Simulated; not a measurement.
All-electron atom: Nd in [Xe] 4f4 6s2. All-electron calculation, Dirac Kohn-Sham, PBE, spin-unpolarised, spherical densities, finite nucleus; open shells fill j = l - 1/2 first; Fermi nuclear charge, rms radius 4.9123 fm. Program: a radial shooting solver on a logarithmic mesh with Libxc functionals.

Unscreened Slater integrals over Kohn-Sham orbitals (eV). Large and small components are both included. Empty in this configuration: 4f7/2.

integral           value
F0(4f5/2,4f5/2)   23.356
F2(4f5/2,4f5/2)   10.546
F4(4f5/2,4f5/2)   6.5175
F0(4f5/2,6s1/2)   7.1621
G3(4f5/2,6s1/2)  0.32014
F0(4f5/2,5p3/2)   16.187
F2(4f5/2,5p3/2)   5.9336
G2(4f5/2,5p3/2)   3.5751
G4(4f5/2,5p3/2)   2.6487
F0(4f5/2,5p1/2)   16.863
G2(4f5/2,5p1/2)   3.9821
F0(4f5/2,4f7/2)   23.141
F2(4f5/2,4f7/2)   10.430
F4(4f5/2,4f7/2)   6.4431
G2(4f5/2,4f7/2)   10.414
G4(4f5/2,4f7/2)   6.4336
G6(4f5/2,4f7/2)   4.6015
F0(6s1/2,6s1/2)   5.5303
F0(6s1/2,5p3/2)   6.9328
G1(6s1/2,5p3/2)  0.50282
F0(6s1/2,5p1/2)   6.9674
G1(6s1/2,5p1/2)  0.42397
F0(6s1/2,4f7/2)   7.1507
G3(6s1/2,4f7/2)  0.33563
F0(5p3/2,5p3/2)   13.938
F2(5p3/2,5p3/2)   7.4838
F0(5p3/2,5p1/2)   14.302
G2(5p3/2,5p1/2)   7.6237
F0(5p3/2,4f7/2)   16.101
F2(5p3/2,4f7/2)   5.9473
G2(5p3/2,4f7/2)   3.6274
G4(5p3/2,4f7/2)   2.6791
F0(5p1/2,5p1/2)   14.706
F0(5p1/2,4f7/2)   16.769
G4(5p1/2,4f7/2)   2.9590
F0(4f7/2,4f7/2)   22.929
F2(4f7/2,4f7/2)   10.317
F4(4f7/2,4f7/2)   6.3708
F6(4f7/2,4f7/2)   4.5557

Run time: the calculation behind this took 0.17 s (wall time) on one thread (processor not recorded).
